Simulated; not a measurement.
Isolated molecules relaxed with PBE0-D4/def2-TZVP; ΔE leaves out vibrations. CBS: MP2 limit from def2 TZ/QZ plus the TZ coupled-cluster correction, frozen cores. This one scheme is used for every species. Functionals use def2-TZVPP. B3LYP here is the variant with VWN-RPA as its local correlation; programs differ in this. Each species was taken in one conformer, which may not be the lowest.

Consider the ligand exchange at the Si–C bond: `BC(C=O)[SiH2]Cl` + H₂S → `S[SiH2]Cl` + `BCC=O`.

`BC(C=O)[SiH2]Cl`:

Cartesian coordinates in Å:
```
B 0.838 -0.277 1.408
C 0.172 0.491 0.241
C 1.034 0.746 -0.959
O 1.683 -0.096 -1.516
Si -1.282 -0.599 -0.307
Cl -2.216 0.338 -1.877
H 1.831 -0.911 1.224
H 0.326 -0.254 2.488
H -0.345 1.398 0.581
H 1.037 1.796 -1.318
H -2.254 -0.707 0.803
H -0.822 -1.925 -0.766
```

H₂S:

Cartesian coordinates in Å:
```
S 0.526 0.307 0.113
H 0.219 -0.767 -0.629
H -0.745 0.460 0.515
```

`S[SiH2]Cl`:

Z-matrix (Å, degrees):
```
Si
Cl 1 2.054
S 1 2.120 2 112.9
H 1 1.478 2 108.5 3 -116.6
H 1 1.479 2 106.5 3 122.3
H 3 1.344 1 94.3 2 70.4
```

`BCC=O`:

```xyz
9

B     0.899   -0.842   -0.439
C    -0.355    0.080   -0.420
C    -0.513    0.875    0.834
O    -0.560    2.072    0.877
H     1.370   -1.196   -1.477
H     1.360   -1.252    0.587
H    -1.144   -0.700   -0.417
H    -0.500    0.694   -1.310
H    -0.557    0.269    1.766
```

```json
{"level": "PBE0-D4", "ΔE (kcal/mol)": "-11.5"}
{"level": "B2PLYP", "ΔE (kcal/mol)": "-12.0"}
{"level": "PBE", "ΔE (kcal/mol)": "-12.8"}
{"level": "PBE0", "ΔE (kcal/mol)": "-12.8"}
{"level": "B3LYP", "ΔE (kcal/mol)": "-13.3"}
{"level": "HF/def2-QZVPP", "ΔE (kcal/mol)": "-14.2"}
{"level": "HF/CBS(def2)", "ΔE (kcal/mol)": "-14.2"}
{"level": "MP2/CBS(def2)", "ΔE (kcal/mol)": "-10.8"}
```

(1) What does CCSD(T)/CBS give? (Estimate.)

Largest T1 diagnostic among the species: 0.014.

Answers

(1) Computed: -10.7 kcal/mol. The listed levels differ from it by -0.8, -1.3, -2.1, -2.1, -2.6, -3.5, -3.5, -0.1 kcal/mol.

In def2-TZVPP, CCSD(T) changes the Hartree–Fock value by +4.6 kcal/mol (the triples alone add +0.6 kcal/mol) and MP2 changes it by +4.4 kcal/mol. The D4 term adds +2.2 kcal/mol with B3LYP and +1.3 kcal/mol with PBE0; it sums over pairs of atoms, weighted by their polarisabilities, and B3LYP, whose exchange is more repulsive, gets the larger term.

CCSD(T)/CBS has its own doubt, a few kJ/mol and more with outer-core shells, so smaller differences from it don't rank the levels.

Wall times of runs on species here (3 to 12 atoms): PBE0-D4/def2-TZVPP single point (4 runs), 0.25 to 5 s each on 2 to 4 threads; CCSD(T)/def2-QZVPP single point, 8 s on 2 threads; MP2/def2-QZVPP single point (3 runs), 8 to 48 s each on 2 to 4 threads; CCSD(T)/def2-TZVPP single point (4 runs), 0.3 s to 6.5 min each on 2 to 4 threads; PBE0-D4/def2-TZVP vibrational analysis (3 runs), 2.9 to 84 s each on 2 threads; PBE0-D4/def2-TZVP relaxation (4 runs), 0.6 to 90 s each on 2 to 4 threads. They ran on Arm Neoverse V1 or Arm Neoverse V2 (where recorded). Some hosts were shared, so the times are rough. The program was a development build.
